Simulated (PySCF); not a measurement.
Al2(mu-Br)2(H)4 (Al2Br2H4), SMILES [AlH2][Br].[AlH2][Br] (of the two monomers; the molecule is their bridged dimer), neutral, multiplicity 1.

Geometry optimised at B3LYP-D3(BJ)/def2-SVP. The isomer is the one that the SMILES or the coordinates give; other isomers of the formula were not compared.

Two levels are set side by side: PBE/def2-TZVP (PySCF) and CAM-B3LYP/def2-TZVP (PySCF). Same geometry, gas phase. Differences are taken from unrounded values.

```tsv
quantity	CAM-B3LYP	PBE	PBE minus CAM-B3LYP
orbital gap (eV)	9.52	5.19	-4.33
highest occupied level (eV)	-9.62	-7.01	2.61
lowest empty level (eV)	-0.10	-1.82	-1.72
mean polarisability (bohr³)	91.8	96.6	4.8
```

PBE's occupied levels lie high since its potential decays too fast outside the molecule; exact exchange lowers them and widens the gap. Loosely held outer electrons make PBE densities more polarisable. Differences between two approximate levels are no errors against the true value.

Rough cost on one machine, each run with all the roots and properties that it gave: CAM-B3LYP against PBE within a factor of 2.
